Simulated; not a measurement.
Compare A (`COC(C)(C)OC`) with its isomer B (`CCOCOCC`).

Program: an electronic-structure code. Geometries: PBE0-D4/def2-TZVP. ΔE: electronic, gas phase. CCSD(T)/CBS is the MP2 limit (def2-TZVPP, def2-QZVPP) plus CCSD(T) − MP2 in def2-TZVPP, frozen cores. Functionals use def2-TZVPP. B3LYP here is the variant with VWN-RPA as its local correlation; programs differ in this. One conformer a species, not always the lowest.

(1) Which isomer does CCSD(T)/CBS put lower? Give the gap. (Best estimate.)

(2) Give E(B) − E(A) in kcal/mol with PBE-D4, ωB97M-V, B3LYP, HF/def2-TZVPP, CCSD(T)/def2-TZVPP, PBE0-D4, MP2/def2-TZVPP. (Best estimate.)

Largest T1 diagnostic: 0.011.

Results:

(1) The calculation gave: A, by 3.7 kcal/mol.

(2) The calculation gave: PBE-D4 1.7, ωB97M-V 3.4, B3LYP 0.4, HF/def2-TZVPP 0.5, CCSD(T)/def2-TZVPP 3.4, PBE0-D4 2.2, MP2/def2-TZVPP 4.1. None reverses the order clearly.

In def2-TZVPP, CCSD(T) changes the Hartree–Fock value by +2.9 kcal/mol (the triples alone add +0.5 kcal/mol) and MP2 changes it by +3.6 kcal/mol. The D4 term adds +1.6 kcal/mol with B3LYP and +0.8 kcal/mol with PBE0; it sums over pairs of atoms, weighted by their polarisabilities, and B3LYP, whose exchange is more repulsive, gets the larger term.

Wall-clock times of runs on species here (19 atoms): PBE0-D4/def2-TZVPP single point (2 runs), 5.5 to 9.5 s each; PBE0-D4/def2-TZVP relaxation (2 runs), 21 to 40 s each. They ran on one NVIDIA H100 GPU, with 2 threads of AMD EPYC 7R13. The hosts and some GPUs were shared with other jobs. The program was a development build.
